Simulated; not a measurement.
C$_{5}$H$_{15}$AsSi, SMILES `CC[As]([SiH3])C(C)C`. Charge 0, multiplicity 1. All single points use the PBE0-D4/def2-TZVP geometry. It is one conformer, not always the lowest.

```xyz
22

C    -0.446    2.888    1.082
C    -0.941    1.537    0.597
As    0.268    0.766   -0.775
Si    2.000    0.143    0.707
C    -0.593   -1.019   -1.034
C    -0.785   -1.852    0.219
C     0.174   -1.778   -2.103
H     0.514    2.803    1.599
H    -1.155    3.337    1.783
H    -0.310    3.586    0.252
H    -1.915    1.634    0.110
H    -1.056    0.842    1.431
H     2.782   -0.987    0.134
H     2.923    1.296    0.888
H     1.500   -0.260    2.053
H    -1.577   -0.747   -1.434
H     0.176   -2.168    0.636
H    -1.351   -2.761   -0.011
H    -1.328   -1.316    0.999
H     0.275   -1.196   -3.022
H    -0.335   -2.715   -2.350
H     1.180   -2.035   -1.759
```

Task: What is the dipole moment at r2SCAN/def2-TZVPP? (Estimate.)

Result: the program gave: 1.48 D, with components (-1.35, -0.49, 0.34) D in this frame, pointing from negative to positive charge.

Task: And with PBE, B3LYP, ωB97M-V? (Best estimate.)

Result: The calculation gave: PBE 1.44 D, B3LYP 1.39 D, ωB97M-V 1.38 D.

Task: Give the Mulliken charges with r2SCAN, ωB97M-V, B3LYP in def2-TZVPP. (Estimate.)

Result: The calculation gave: 
```csv
atom,r2SCAN,ωB97M-V,B3LYP
C1,-0.15,-0.30,-0.25
C2,-0.14,-0.33,-0.23
As3,0.07,0.08,0.12
Si4,0.12,0.03,0.11
C5,0.02,-0.20,-0.06
C6,-0.16,-0.32,-0.25
C7,-0.17,-0.30,-0.27
H8,0.05,0.10,0.08
H9,0.04,0.11,0.08
H10,0.05,0.11,0.09
H11,0.07,0.13,0.10
H12,0.07,0.13,0.10
H13,-0.06,-0.01,-0.06
H14,-0.06,-0.01,-0.06
H15,-0.07,-0.02,-0.06
H16,0.03,0.12,0.07
H17,0.05,0.11,0.08
H18,0.04,0.11,0.08
H19,0.06,0.12,0.09
H20,0.06,0.12,0.09
H21,0.04,0.10,0.08
H22,0.06,0.11,0.09
```

B3LYP here is the variant with VWN-RPA as its local correlation; programs differ in this.

Wall times of runs on this molecule (22 atoms): PBE0-D4/def2-TZVPP single point, 4.7 s; B97M-V/def2-TZVPP single point, 5.5 s; wB97M-V/def2-TZVPP single point, 16 s; PBE0-D4/def2-TZVP relaxation, 21 s. They ran on one NVIDIA H100 GPU, with 4 threads of AMD EPYC 7R13. The hosts and some GPUs were shared, and the program was a development build.
